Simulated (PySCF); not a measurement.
Work out the structure from these simulated measurements.

Formula: C3H3FO3.

- Valence photoelectron: vertical ionisation energy: 11.64 eV [ΔSCF PBE0/def2-SVPD]
- NMR, other nuclei: isotropic shieldings of nuclei other than C and H, by class: 24 (1 O), 125 (1 O), 189 (1 O), 314 (1 F) ppm [GIAO CAM-B3LYP/pcSseg-2]
- Dipole: 4.85 D [PBE0/def2-SVPD]
- Couplings: largest of the computed one-bond spin–spin couplings (means over like bonds): 19F–13C -297.7, 13C–1H +194.2, 13C–1H +162.6, 13C–1H +156.5, 13C–13C +36.8, 17O–13C +30.8, 17O–13C +29.6, 17O–13C +26.1 Hz [B3LYP/pcJ-1, spin–dipole term left out for some pairs]
- 1H NMR: chemical shifts (computed TMS as zero) by class: 5.95 (1 H), 4.25 (1 H), 4.16 (1 H) ppm [GIAO CAM-B3LYP/pcSseg-2]
- Polarisability: 44.7 au [PBE0/def2-SVPD]
- UV, strongest line: among the 10 lowest singlet transitions: S4 at 8.79 eV (141 nm, f = 0.130) [TDDFT PBE0/def2-SVPD]
- UV, first state: lowest singlet excitation: 7.12 eV (174 nm, f = 0.000) [TDDFT PBE0/def2-SVPD]
- 13C NMR: chemical shifts (computed TMS as zero) by class: 161.8 (1 C), 111.2 (1 C), 74.5 (1 C) ppm [GIAO CAM-B3LYP/pcSseg-2]
- Rotational structure: rotational constants A, B, C: 5.598, 2.446, 1.968 GHz [PBE0-D3(BJ)/def2-SVP]

Electronic properties: PySCF, gas phase, density fitting. Levels stand in brackets. The structure is a single PBE0-D3(BJ)/def2-SVP conformer in the gas phase; no vibrational or solvent corrections. NMR classes are plain means over equivalent atoms (diastereotopic ones count apart unless rotation or inversion swaps them), as if these changed places fast.

Question: Give a SMILES that accounts for the data.

Answer: Numbering: `[O:1]=[C:2]1[O:3][CH2:4][C@H:5]([F:6])[O:7]1`. Its formula, C3H3FO3, gives 2 degrees of unsaturation: 1 ring and 1 π bond in the structure found. 3 carbons fall into 3 classes; from least to most shielded: carbonate carbon [C2] (161.8 ppm), sp3 C–F carbon [C5] (111.2 ppm), ring sp3 carbon bound to oxygen [C4] (74.5 ppm). Hydrogen classes from least to most shielded: 1 H on an sp3 C–F carbon, C5 (5.95 ppm), 1 H on an sp3 carbon bound to oxygen, C4 (4.25 ppm), 1 H on an sp3 carbon bound to oxygen, C4 (4.16 ppm). The other shieldings belong to: 24 ppm, carbonate carbonyl oxygen [O1]; 125 ppm, oxygen singly bound to a carbonyl carbon [O7]; 189 ppm, oxygen singly bound to a carbonyl carbon [O3]; 314 ppm, alkyl fluorine [F6]. The couplings run between: -297.7 Hz, alkyl fluorine [F6] and sp3 C–F carbon [C5]; +194.2 Hz, sp3 C–F carbon [C5] and its hydrogen; +162.6 Hz, sp3 carbon bound to oxygen [C4] and its hydrogen; +156.5 Hz, sp3 carbon bound to oxygen [C4] and its hydrogen; +36.8 Hz, sp3 carbon bound to oxygen [C4] and sp3 C–F carbon [C5]; +30.8 Hz, oxygen singly bound to a carbonyl carbon [O7] and carbonate carbon [C2]; +29.6 Hz, oxygen singly bound to a carbonyl carbon [O3] and carbonate carbon [C2]; +26.1 Hz, oxygen singly bound to a carbonyl carbon [O7] and sp3 C–F carbon [C5]. The first electron is taken from the HOMO, whose largest Löwdin shares are 0.71 on the carbonate carbonyl oxygen, 0.10 on the carbonate carbon, 0.07 on an oxygen singly bound to a carbonyl carbon and 0.06 on an oxygen singly bound to a carbonyl carbon. The optimised geometry has point group C1 and is an asymmetric top. Structure: `O=C1OC[C@H](F)O1`. The assignments are read from this structure; whether some other isomer fits the data as well wasn't checked. The mirror image fits equally.

Wall time of the runs with 10 atoms in the input: B3LYP/pcJ-1 indirect spin-spin coupling, 21 s; CAM-B3LYP/pcSseg-2 NMR shielding, 47 s; PBE0-D3(BJ)/def2-SVP geometry optimisation, 51 s; TDDFT PBE0/def2-SVPD, 2.1 min. They ran on one thread (processor not recorded). Each time covers all that its run computed.
